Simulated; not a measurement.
Program: an electronic-structure code.

The input (input.yaml):

```yaml
crystal:
  periodic: [false, false, false]
  atoms:
    - { symbol: Ge, position_ang: [0.520052, 0.056526, -0.191606] }
    - { symbol: Cl, position_ang: [0.86272, -1.135782, 1.604567] }
    - { symbol: H, position_ang: [1.890995, 0.124536, -0.885805] }
    - { symbol: H, position_ang: [0.052145, 1.447109, 0.247432] }
    - { symbol: H, position_ang: [-0.497806, -0.691548, -1.058906] }
    - { symbol: "N", position_ang: [-2.3902, -0.188419, 1.452137] }
    - { symbol: H, position_ang: [-3.0131, -0.855067, 1.006541] }
    - { symbol: Si, position_ang: [-3.075718, 1.241957, 2.162122] }
    - { symbol: H, position_ang: [-3.916469, 1.037305, 3.389833] }
    - { symbol: H, position_ang: [-1.950037, 2.151985, 2.536233] }
    - { symbol: H, position_ang: [-3.945099, 1.893586, 1.133826] }
    - { symbol: H, position_ang: [-1.656383, -0.682088, 1.955724] }
basis:
  gaussian: { orbitals: def2-SVP }
hamiltonian:
  xc: pbe0
neb:
  order_check: false
  images: 5
  f_tol: 0.05
  max_iterations: 8
  final_atoms:
    - { symbol: Ge, position_ang: [-0.48583687, 0.37936667, -0.28332914] }
    - { symbol: Cl, position_ang: [-0.19115555, -1.77793253, 2.83130131] }
    - { symbol: H, position_ang: [0.63356272, 1.0681085, 0.50396901] }
    - { symbol: H, position_ang: [-1.00491783, 1.29960433, -1.40578081] }
    - { symbol: H, position_ang: [-0.05256622, -0.97541191, -0.85713542] }
    - { symbol: "N", position_ang: [-1.84682277, 0.02266439, 0.9530411] }
    - { symbol: H, position_ang: [-2.54317809, -0.61949546, 0.57288044] }
    - { symbol: Si, position_ang: [-2.52707369, 1.25325008, 2.01832475] }
    - { symbol: H, position_ang: [-3.3261841, 0.57433823, 3.07821027] }
    - { symbol: H, position_ang: [-1.38163227, 2.00205361, 2.60750052] }
    - { symbol: H, position_ang: [-3.41344422, 2.22013809, 1.29647288] }
    - { symbol: H, position_ang: [-0.97965112, -1.046584, 2.0366431] }
  initial_path: idpp
  optimiser: cg
```

Command:

```bash
$ dft run input.yaml --threads 4 --pin off --max-ram 5120MiB --backend cpu --events-out ev --progress --plain --runs-dir out
```

Task: Does this input run?

Result: The program refused the input.

```
Error: YAML parse error: error: line 39 column 14: unknown variant `cg`, expected one of quadratic_models, fire, lbfgs
  --> <input>:39:14
   |
37 |     - { symbol: H, position_ang: [-0.97965112, -1.046584, 2.0366431] }
38 |   initial_path: idpp
39 |   optimiser: cg
   |              ^ unknown variant `cg`, expected one of quadratic_models, fire, lbfgs
```

Cost: the PBE0/def2-SVP path search behind this (12 atoms in its input) lasted 0.03 s of wall time on 4 threads of Arm Neoverse N1. The host was shared with other jobs. The program was a development build.
